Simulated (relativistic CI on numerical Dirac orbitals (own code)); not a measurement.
## Electric-dipole lines of Cn III

Calculated at this level of theory: Dirac-Coulomb-Breit CI, separate exchange-only KLI orbitals for each configuration, a model potential for QED, valence Slater integrals scaled by 0.85, P86 correlation energy added to each configuration (own radial code, finite nucleus).

Configuration list (outside the closed core [Rn] 5f14): 6d9.7s, 6d10, 6d8.7s2, 6d9.7p, 6d7.7s2.7p, 6d9.7d, 6d8.7s.7p, 6d8.7s.6f, 6d9.8s, 6d8.7s.8s, 6d7.7s2.6f, 6d9.8p, 6d8.7s.7d, 6d8.7s.8p, 6d9.6f, 6d9.9s, 6d9.8d, 6d8.7s.9s, 6d9.9p, 6d9.7f, 6d8.7s.8d, 6d9.5g, 6d8.7s.9p, 6d9.10s, 6d8.7p.7d, 6d8.7s.7f, 6d9.9d, 6d9.10p, 6d8.7s.10s, 6d8.7s.10p, 6d7.7s2.7d, 6d6.7s2.7p.7d, 6d6.7s2.6f.7d. Double excitations out of closed p, d and f shells are left out; levels of such configurations are missing from the list, as are those of other unlisted configurations, and high levels can miss mixing partners.

```
λ vac (nm)                 Lower                   Upper   A (s⁻¹)  E lower (cm⁻¹)  E upper (cm⁻¹)
    76.283     6d8.7s2 1G_4 [12]  6d7.7s2.7p 1F°_3 [222]  6.84e+09         38321.6        169413.1
    77.126      6d8.7s2 3F_4 [3]  6d7.7s2.7p 3D°_3 [118]  3.24e+09          3170.7        132828.5
    77.394      6d8.7s2 3F_3 [7]  6d7.7s2.7p 3D°_2 [173]  9.72e+09         25642.9        154852.4
    78.201      6d8.7s2 3F_4 [3]   6d8.7s.7p 5D°_3 [114]  3.36e+09          3170.7        131046.9
    79.376      6d8.7s2 3F_3 [7]  6d7.7s2.7p 3F°_3 [166]  9.74e+09         25642.9        151625.9
    79.849     6d8.7s2 1G_4 [12]   6d8.7s.7p 1G°_4 [199]  6.34e+09         38321.6        163557.8
    80.455      6d8.7s2 3F_3 [7]  6d7.7s2.7p 3G°_4 [160]  5.09e+09         25642.9        149936.1
    81.192      6d8.7s2 3F_4 [3]  6d7.7s2.7p 3F°_4 [102]  7.12e+09          3170.7        126335.4
    81.260     6d8.7s2 1G_4 [12]   6d8.7s.7p 1H°_5 [189]  6.91e+09         38321.6        161383.4
    81.363     6d8.7s2 3F_2 [10]  6d7.7s2.7p 3G°_3 [178]  5.99e+09         34801.7        157708.4
    81.559      6d8.7s2 3F_4 [3]   6d8.7s.7p 3G°_5 [101]  2.33e+09          3170.7        125781.9
    81.701     6d8.7s2 1G_4 [12]  6d7.7s2.7p 1G°_4 [184]  7.05e+09         38321.6        160719.1
    82.540      6d8.7s2 3F_4 [3]    6d8.7s.7p 5F°_4 [95]  2.45e+09          3170.7        124323.4
    84.628       6d9.7s 3D_2 [5]   6d8.7s.7p 3D°_3 [111]  5.44e+09         11932.7        130097.5
    84.666      6d8.7s2 3F_4 [3]    6d8.7s.7p 3G°_5 [88]  6.87e+09          3170.7        121282.2
    85.428       6d9.7s 3D_3 [1]       6d9.7p 3F°_4 [84]  2.43e+09             0.0        117057.6
    88.557       6d9.7s 1D_2 [2]    6d8.7s.7p 1F°_3 [82]  2.48e+09          1293.4        114214.8
    90.189       6d9.7s 3D_3 [1]    6d8.7s.7p 3D°_3 [75]  3.31e+09             0.0        110877.7
    92.446       6d9.7s 3D_3 [1]    6d8.7s.7p 3F°_4 [71]  2.32e+09             0.0        108171.6
    95.229  6d8.7s.7p 3G°_5 [17]    6d8.7s.7d 3H_6 [209]  2.79e+09         60798.5        165808.0
```

Terms are leading LS components. Brackets give the number of a level in order of energy, since labels repeat. The list gives strong lines, with weight on those to low levels, without lines whose two gauges differ by over a factor of 2.5, among the lowest 400 of 6912 levels, so that lines to higher ones, which can be the strongest, are missing, and without lines across small gaps between configurations, and without 50 lines that miss the measured interval by over 3.5 %, start from a term whose rates miss tabulated ones by over 60 %, have gauges far apart or, lacking measured levels, span too small a gap for the errors found; lines with a level outside our table were not tested and can miss by more. Levels whose partners in the same complex of configurations lie outside the list can be far off, and so can their lines. Rates are taken at the computed energies, electric ones in the length gauge.

For a near-neutral ion this model can misplace configurations by up to about 10,000 cm⁻¹ (more where the count of f electrons changes) and terms by 10 to 25 % of their spread. Rates follow the energies as ν³ (E1, M1) or ν⁵ (E2), so they and the lifetimes can be off by large factors. The fine structure of a lone outer electron comes out too small, for d and f at times inverted, and misplaced configurations move strength between like terms.

LS names give the leading component of a level, which can be under half, so a name can repeat, a term be missing and a line seem to break the LS rules.

The run behind this took 11 s on one thread of AMD EPYC 9R45 (Zen 5). The host was shared, so the time is rough.
